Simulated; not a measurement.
Consider the formal exchange of groups at the Se–Al bond: `C[Se][Al]([Cl])[Cl]` + `[CH3][AlH2]` → `[CH3][AlH][Se]C` + `[Cl][AlH][Cl]`.

Calculated with an electronic-structure code (gas phase, PBE0-D4/def2-TZVP geometries, no zero-point term in ΔE). CCSD(T)/CBS is the MP2 limit (def2-TZVPP, def2-QZVPP) plus CCSD(T) − MP2 in def2-TZVPP, frozen cores. This one scheme is used for every species. DFT in def2-TZVPP. For Se outer-core shells are correlated without core-valence functions, which leaves a few kJ/mol of doubt a bond. Scalar relativity is left out up to krypton. Each species was taken in one conformer, which may not be the lowest.

`C[Se][Al]([Cl])[Cl]`:

```xyz
8

C    -1.252    0.379   -0.757
Se    0.524   -0.255   -1.313
Al    1.502   -0.474    0.737
Cl    3.450   -1.191    0.871
Cl    0.488    0.052    2.484
H    -1.199    0.886    0.202
H    -1.928   -0.470   -0.699
H    -1.585    1.074   -1.525
```

`[CH3][AlH2]`:

```xyz
7

C     0.344   -0.804   -0.189
Al   -0.428    0.934    0.242
H    -0.368   -1.470   -0.684
H     1.184   -0.671   -0.883
H     0.744   -1.315    0.691
H    -1.608    1.537   -0.637
H     0.132    1.788    1.461
```

`[CH3][AlH][Se]C`:

```xyz
11

C    -0.537    0.833    1.437
Al    1.027    1.114    0.306
Se    1.396   -0.208   -1.554
C    -0.146   -1.418   -1.436
H    -1.377    1.437    1.078
H    -0.868   -0.208    1.448
H    -0.339    1.140    2.468
H     2.108    2.246    0.549
H    -1.066   -0.856   -1.292
H    -0.193   -1.954   -2.382
H    -0.005   -2.126   -0.623
```

`[Cl][AlH][Cl]`:

```xyz
4

Cl    0.970    0.688    1.623
Al   -0.131    0.053   -0.026
Cl    0.717   -1.371   -1.286
H    -1.556    0.630   -0.311
```

Problem. Is it downhill or uphill in electronic energy at CCSD(T)/CBS, and by how much? (Best estimate.)

Solution. The calculation gave: Downhill: ΔE = -10.9 kJ/mol.

Problem. What do these levels give: LDA (SPW92), BLYP-D4, PBE0-D4, CAM-B3LYP-D4, ωB97X-V, PBE, r2SCAN, BHLYP, HF/def2-SVP, CCSD/def2-SVP, CCSD(T)/def2-SVP, MP2/def2-QZVPP? (Estimate.)

Solution. The program gave: LDA (SPW92) -12.8, BLYP-D4 -9.9, PBE0-D4 -10.5, CAM-B3LYP-D4 -11.0, ωB97X-V -11.2, PBE -12.7, r2SCAN -11.9, BHLYP -12.6, HF/def2-SVP -11.3, CCSD/def2-SVP -11.3, CCSD(T)/def2-SVP -11.3, MP2/def2-QZVPP -9.7 kJ/mol.

Largest T1 diagnostic among the species: 0.010.

The D4 term adds +3.2 kJ/mol with B3LYP and +1.6 kJ/mol with PBE0; it sums over pairs of atoms, weighted by their polarisabilities, and B3LYP, whose exchange is more repulsive, gets the larger term. Leaving LDA and LC-ωPBE aside and taking each functional with its dispersion term where it has one, the values, not all of them listed here, spread over 3.4 kJ/mol, from B2PLYP to B97M-V.

B3LYP here is the variant with VWN-RPA as its local correlation; programs differ in this.

Wall times of runs on species here (4 to 11 atoms): BLYP-D4/def2-TZVPP single point (4 runs), 0.7 to 2.9 s each; CAM-B3LYP-D4/def2-TZVPP single point (4 runs), 1.1 to 5.5 s each; B3LYP-D4/def2-TZVPP single point (4 runs), 1.2 to 7 s each; B97M-V/def2-TZVPP single point (4 runs), 2.3 to 12 s each; CCSD(T)/def2-TZVPP single point (4 runs), 2.4 s to 3.2 min each; CCSD(T)/def2-QZVPP single point (2 runs), 18 s to 6.2 min each. They ran on 2 to 4 threads of Arm Neoverse V1 or Arm Neoverse V2 (where recorded). Some hosts were shared with other jobs. The program was a development build.
